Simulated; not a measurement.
Reaction (formal exchange of groups at the Si–C bond): `O=C=C[SiH3]` + `CC(C)(C)CO` → `CC(C)(C)C[SiH3]` + `O=C=CO`

Isolated molecules relaxed with PBE0-D4/def2-TZVP; ΔE leaves out vibrations. CCSD(T)/CBS adds triple-zeta CCSD(T) − MP2 to the extrapolated MP2 energy (def2 sets, frozen cores). DFT in def2-TZVPP. B3LYP here is the variant with VWN-RPA as its local correlation; programs differ in this. HSE06 is defined as in plane-wave codes. Each species was taken in one conformer, which may not be the lowest.

| level | ΔE (kJ/mol) | difference from CCSD(T)/CBS |
| --- | --- | --- |
| LDA (SPW92) | 86.2 | -4.5 |
| PBE-D4 | 84.0 | -6.7 |
| BLYP-D4 | 83.4 | -7.3 |
| r2SCAN-D4 | 95.5 | 4.8 |
| B97M-V | 93.7 | 3.0 |
| B3LYP-D4 | 87.2 | -3.5 |
| r2SCAN0-D4 | 95.9 | 5.2 |
| HSE06-D4 | 87.9 | -2.8 |
| BHLYP-D4 | 92.3 | 1.6 |
| CAM-B3LYP-D4 | 89.6 | -1.1 |
| ωB97X-V | 89.9 | -0.8 |
| ωB97M-V | 89.5 | -1.2 |
| B2PLYP | 95.3 | 4.6 |
| PBE-QIDH | 95.4 | 4.7 |
| PBE | 87.8 | -2.9 |
| revPBE | 88.7 | -2.0 |
| BLYP | 90.7 | 0.0 |
| r2SCAN | 96.8 | 6.1 |
| PBE0 | 91.2 | 0.5 |
| B3LYP | 93.2 | 2.5 |
| r2SCANh | 97.1 | 6.4 |
| r2SCAN0 | 97.5 | 6.8 |
| HSE06 | 91.3 | 0.6 |
| BHLYP | 97.5 | 6.8 |
| CAM-B3LYP | 93.4 | 2.7 |
| LC-ωPBE | 89.8 | -0.9 |
| RPA@PBE/def2-TZVPP | 88.1 | -2.6 |
| HF/def2-SVP | 102.3 | 11.6 |
| CCSD/def2-SVP | 87.6 | -3.1 |
| CCSD(T)/def2-SVP | 87.4 | -3.3 |
| HF/def2-TZVPP | 103.9 | 13.2 |
| MP2/def2-TZVPP | 97.3 | 6.6 |
| CCSD/def2-TZVPP | 91.5 | 0.8 |
| CCSD(T)/def2-TZVPP | 91.0 | 0.3 |
| HF/def2-QZVPP | 103.7 | 13.0 |
| MP2/def2-QZVPP | 97.1 | 6.4 |
| SCS-MP2/def2-QZVPP | 95.1 | 4.4 |
| HF/CBS(def2) | 103.7 | 13.0 |
| MP2/CBS(def2) | 97.0 | 6.3 |
| CCSD/CBS(def2) | 91.2 | 0.5 |
| CCSD(T)/CBS | 90.7 | 0 |

Largest T1 diagnostic among the species: 0.016.

At CCSD(T), def2-SVP lies −3.3 kJ/mol from the extrapolated value and def2-TZVPP +0.3 kJ/mol. From PBE to PBE0 (25 % exact exchange), in def2-TZVPP and without D4, ΔE moves by +3.4 kJ/mol. Leaving LDA and LC-ωPBE aside and taking each functional with its dispersion term where it has one, the values, not all of them listed here, spread over 14.8 kJ/mol, from revPBE-D4 to r2SCAN0-D4.

CCSD(T)/CBS has its own doubt, a few kJ/mol and more with outer-core shells, so smaller differences from it don't rank the levels.

Wall times of runs on species here (6 to 20 atoms): BLYP-D4/def2-TZVPP single point (4 runs), 1.2 to 4.1 s each on 2 threads, plus one NVIDIA H100 GPU for 2 of the runs; LC-wPBE/def2-TZVPP single point (4 runs), 1.4 to 4.9 s each on 2 threads, plus one NVIDIA H100 GPU for 2 of the runs; B97M-V/def2-TZVPP single point (4 runs), 4.2 to 8 s each on 2 threads, plus one NVIDIA H100 GPU for 2 of the runs; PBE0-D4/def2-TZVP vibrational analysis (2 runs), 45 to 99 s each on 2 threads. They ran on AMD EPYC 7R13 or Arm Neoverse V1. The hosts and some GPUs were shared, so the times are rough. The program was a development build.
